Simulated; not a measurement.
The numbers below are computed, except where a source is named.
No40+, configuration [Kr] 4d10 4f14 5s2. Code: a radial shooting solver on a logarithmic mesh with Libxc functionals. Model: scalar-relativistic Kohn-Sham, LB94 model potential, spin-polarised, spherical densities, finite nucleus; Fermi nuclear charge, rms radius 5.9 fm (estimated from 0.836 A^(1/3) + 0.57 fm).

Normalised radial functions P(r) = r R(r), r in bohr:

| r | 4p | 4d | 5s |
|---|---|---|---|
| 0.001773 | 0.0419 | 0.0005 | 0.3197 |
| 0.00229 | 0.0620 | 0.0009 | 0.3514 |
| 0.002958 | 0.0913 | 0.0017 | 0.3760 |
| 0.003791 | 0.1319 | 0.0033 | 0.3872 |
| 0.004897 | 0.1909 | 0.0064 | 0.3776 |
| 0.006326 | 0.2723 | 0.0123 | 0.3363 |
| 0.008171 | 0.3805 | 0.0235 | 0.2529 |
| 0.01056 | 0.5163 | 0.0443 | 0.1196 |
| 0.01363 | 0.6725 | 0.0818 | -0.0622 |
| 0.01761 | 0.8258 | 0.1475 | -0.2733 |
| 0.02275 | 0.9291 | 0.2566 | -0.4664 |
| 0.02939 | 0.9082 | 0.4259 | -0.5640 |
| 0.03796 | 0.6757 | 0.6635 | -0.4753 |
| 0.04904 | 0.1789 | 0.9482 | -0.1495 |
| 0.06335 | -0.5154 | 1.2005 | 0.3405 |
| 0.08183 | -1.1432 | 1.2666 | 0.7393 |
| 0.1057 | -1.2841 | 0.9563 | 0.6928 |
| 0.1365 | -0.6214 | 0.1725 | 0.0465 |
| 0.1764 | 0.6721 | -0.9099 | -0.8152 |
| 0.226 | 1.8244 | -1.7942 | -1.0796 |
| 0.292 | 2.1693 | -2.0671 | -0.2830 |
| 0.3771 | 1.6012 | -1.6183 | 1.0578 |
| 0.4872 | 0.7544 | -0.8613 | 1.7637 |
| 0.6293 | 0.2133 | -0.2919 | 1.3612 |
| 0.8129 | 0.0322 | -0.0563 | 0.5645 |
| 1.05 | 0.0022 | -0.0053 | 0.1181 |
| 1.356 | 0.0001 | -0.0002 | 0.0108 |

4p: eigenvalue -2874.0 eV, 2 radial nodes at r = 0.0526, 0.156 bohr, <r> = 0.292 bohr, 90 % of the charge inside 0.419 bohr. 4d: eigenvalue -2419.2 eV, 1 radial node at r = 0.143 bohr, <r> = 0.299 bohr, 90 % of the charge inside 0.438 bohr. 5s: eigenvalue -1721.4 eV, 4 radial nodes at r = 0.0126, 0.0533, 0.138, 0.309 bohr, <r> = 0.500 bohr, 90 % of the charge inside 0.696 bohr.

Cost: the calculation behind this needed 0.35 s (wall time) on one thread (processor not recorded).
